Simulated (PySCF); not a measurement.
How PBE and B3LYP compare on the HOMO–LUMO gap of the Kohn–Sham levels of molecules with a metal or metalloid centre.

Values in eV, from PySCF. Where two bases are given, the first is that of PBE. B3LYP is a level with its own limits.

```tsv
system	basis	PBE	B3LYP	PBE − B3LYP
Sn(OMe)(SMe)3 singlet	def2-SVP	2.73	4.28	-1.55
In(H)2(F)(NH3) singlet	def2-TZVP	5.37	6.98	-1.61
Ga(H)2(SH) singlet	def2-TZVP	4.24	5.65	-1.41
Ga(H)(OH)2(SH2) singlet	def2-TZVP	5.46	7.39	-1.93
Al(OMe)2(SH) singlet	def2-TZVP	5.08	6.67	-1.59
Si(Vi)(OH)(OEt)(NH2) singlet	def2-SVP	4.77	6.83	-2.06
CB(C)CC[Si](F)(F)F singlet	def2-SVP	5.66	7.67	-2.01
Al(H)2(Br) singlet	def2-TZVP	4.51	6.07	-1.56
Al(H)2(Me)(OH2) singlet	def2-TZVP	4.50	6.06	-1.56
B(CCH)(Cl)(Me) singlet	def2-TZVP	4.21	5.92	-1.71
OB(O)CC[SiH3] singlet	def2-TZVP	5.93	7.60	-1.67
In(F)(Br)(Me) singlet	def2-TZVP	4.18	5.73	-1.55
Al(All)(Me)(NMe2) singlet	def2-SVP	4.05	5.66	-1.62
Sn(OMe)(OSiH3)3 singlet	def2-SVP	4.25	6.36	-2.11
Cd(H)(SiH3) singlet	def2-TZVP	4.38	5.61	-1.23
Si(Cl)2(Br)(NH2) singlet	def2-TZVP	5.32	7.15	-1.83
CB(C)O[SiH2][O][GeH3] singlet	def2-SVP	5.84	7.73	-1.88
Si(H)2(Me)(NMe2) singlet	def2-TZVP	5.05	6.72	-1.68
Al2(mu-H)2(OMe)4 singlet	def2-SVP	5.27	7.27	-2.00
Cd(H)(SeH) singlet	def2-TZVP	4.07	5.34	-1.27
Al(OMe)(OEt)2 singlet	def2-SVP	5.45	7.37	-1.92
[CH3][Ge]([CH3])([CH3])[CH2][SiH2]Cl singlet	def2-SVP	6.75	8.48	-1.73
Ge(All)(F)3 singlet	def2-TZVP	5.06	6.72	-1.66
Sn(H)(I) singlet	def2-TZVP	1.91	3.18	-1.26
```

The mean difference from B3LYP is -1.68 eV (median -1.66) and the mean absolute one 1.68 eV (median 1.66); PBE lies above in 0 and below in 24 of 24 cases. It is closest for Cd(H)(SiH3) singlet (-1.23), Sn(H)(I) singlet (-1.26), Cd(H)(SeH) singlet (-1.27) and furthest off for Sn(OMe)(OSiH3)3 singlet (-2.11), Si(Vi)(OH)(OEt)(NH2) singlet (-2.06), CB(C)CC[Si](F)(F)F singlet (-2.01).
